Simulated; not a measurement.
The multiplicity was assumed; other spin states weren't computed. def2 core potentials replace the inner electrons of W.

Calculation: the program with PBE-D3(BJ)/def2-SVP. No frequencies were computed at this level.

Input:
```yaml
crystal:
  periodic: [false, false, false]
  atoms:
    - { symbol: W, position_ang: [1.398858, 0.000717, -0.00012] }
    - { symbol: W, position_ang: [-1.398794, -0.00078, 0.000113] }
    - { symbol: O, position_ang: [-0.001922, 1.352635, 0.002194] }
    - { symbol: O, position_ang: [0.001878, -1.352696, -0.002174] }
    - { symbol: O, position_ang: [2.331329, -0.00015, 1.412759] }
    - { symbol: O, position_ang: [2.33109, 0.004408, -1.413145] }
    - { symbol: O, position_ang: [-2.331053, -0.004344, 1.41312] }
    - { symbol: O, position_ang: [-2.331286, 0.00021, -1.412747] }
basis:
  gaussian: { orbitals: def2-svp }
hamiltonian:
  xc: pbe
  dispersion: d3bj
relax:
  max_steps: 150
```

Output:

```
Functional definition: PBE
1472 factors; their error is unknown
mean field evaluation 1: about -15883.0788 eV, gradient 1.5e2 eV
mean field evaluation 2: about -15263.2604 eV, gradient 5.0e2 eV
mean field evaluation 4: about -15913.8427 eV, gradient 7.0e1 eV
mean field evaluation 8: about -15923.3990 eV, gradient 1.5e0 eV
mean field evaluation 16: about -15923.3236 eV, gradient 8.1e-3 eV
mean field -15923.32361572 eV, -585.1713496614 hartree, gradient 6.2e-5 eV, S^2 0.000000; 0 other end points of the search recorded, 0 dependent functions left out
reference -15923.32369043 eV, -585.1713524069 hartree; 38, 38 occupied and 110, 110 virtual orbitals, 1472 factors
relax step   1: F+E_penalty+E_count = -15923.58350914 eV  Δ(F+E_penalty+E_count) = +0.000e0 eV  max|allowed force component| = 1.523e0 eV/Å  Δτ_max = 0.0000 Å  (36 SCF iters, accepted)
these checks for a lower state are left out or cut short: starts, cluster_reference, orbital_swaps, neighbouring_geometries, increment
1472 factors; their error is unknown
mean field -15923.43047686 eV, -585.1752767356 hartree, gradient 2.4e-5 eV, S^2 0.000000; 0 other end points of the search recorded, 0 dependent functions left out
reference -15923.43055037 eV, -585.1752794373 hartree; 38, 38 occupied and 110, 110 virtual orbitals, 1472 factors
relax step   2: F+E_penalty+E_count = -15923.67863800 eV  Δ(F+E_penalty+E_count) = -9.513e-2 eV  max|allowed force component| = 2.235e0 eV/Å  Δτ_max = 0.1819 Å  (37 SCF iters, accepted)
these checks for a lower state are left out or cut short: starts, cluster_reference, orbital_swaps, neighbouring_geometries, increment
1472 factors; their error is unknown
mean field evaluation 32: about -15923.5427 eV, gradient 4.7e1 eV
mean field -15923.61485246 eV, -585.1820524142 hartree, gradient 1.7e-5 eV, S^2 0.000000; 0 other end points of the search recorded, 0 dependent functions left out
reference -15923.61492629 eV, -585.1820551275 hartree; 38, 38 occupied and 110, 110 virtual orbitals, 1472 factors
relax step   3: F+E_penalty+E_count = -15923.86788938 eV  Δ(F+E_penalty+E_count) = -1.893e-1 eV  max|allowed force component| = 3.110e-1 eV/Å  Δτ_max = 0.0736 Å  (40 SCF iters, accepted)
these checks for a lower state are left out or cut short: starts, cluster_reference, orbital_swaps, neighbouring_geometries, increment
1472 factors; their error is unknown
mean field -15923.61623031 eV, -585.1821030490 hartree, gradient 2.7e-5 eV, S^2 0.000000; 0 other end points of the search recorded, 0 dependent functions left out
reference -15923.61630409 eV, -585.1821057604 hartree; 38, 38 occupied and 110, 110 virtual orbitals, 1472 factors
relax step   4: F+E_penalty+E_count = -15923.86925580 eV  Δ(F+E_penalty+E_count) = -1.366e-3 eV  max|allowed force component| = 5.598e-2 eV/Å  Δτ_max = 0.0027 Å  (34 SCF iters, accepted)
these checks for a lower state are left out or cut short: starts, cluster_reference, orbital_swaps, neighbouring_geometries, increment
1472 factors; their error is unknown
mean field -15923.61629789 eV, -585.1821055328 hartree, gradient 1.4e-5 eV, S^2 0.000000; 0 other end points of the search recorded, 0 dependent functions left out
reference -15923.61637166 eV, -585.1821082438 hartree; 38, 38 occupied and 110, 110 virtual orbitals, 1472 factors
relax step   5: F+E_penalty+E_count = -15923.86938158 eV  Δ(F+E_penalty+E_count) = -1.258e-4 eV  max|allowed force component| = 2.408e-3 eV/Å  Δτ_max = 0.0018 Å  (34 SCF iters, accepted)
1472 factors; their error is unknown
mean field evaluation 64: about -15923.6980 eV, gradient 1.5e-1 eV
mean field -15923.61629789 eV, -585.1821055328 hartree, gradient 1.5e-5 eV, S^2 0.000000; 1 other end points of the search recorded, 0 dependent functions left out
reference -15923.61637166 eV, -585.1821082438 hartree; 38, 38 occupied and 110, 110 virtual orbitals, 1472 factors
Total energy: -15923.86945535 eV, -585.1914088976 hartree
Atom 0 at     1.454912     0.001395    -0.000118 Å, force     0.001380     0.000148    -0.000000 eV/Å
Atom 1 at    -1.454888    -0.001397     0.000119 Å, force    -0.001152    -0.000091     0.000004 eV/Å
Atom 2 at    -0.001316     1.287301     0.002079 Å, force     0.000681     0.000662    -0.000001 eV/Å
Atom 3 at     0.001351    -1.287301    -0.002074 Å, force    -0.000959    -0.000707    -0.000004 eV/Å
Atom 4 at     2.449182    -0.000142     1.409484 Å, force     0.000370     0.000182    -0.002390 eV/Å
Atom 5 at     2.448942     0.004406    -1.409888 Å, force     0.000371     0.000174     0.002393 eV/Å
Atom 6 at    -2.448926    -0.004405     1.409882 Å, force    -0.000345    -0.000180    -0.002408 eV/Å
Atom 7 at    -2.449156     0.000143    -1.409485 Å, force    -0.000346    -0.000188     0.002406 eV/Å
Dipole moment:    -0.000021    -0.000005     0.000001 e Å
```

Cost: very roughly 22 core-seconds.
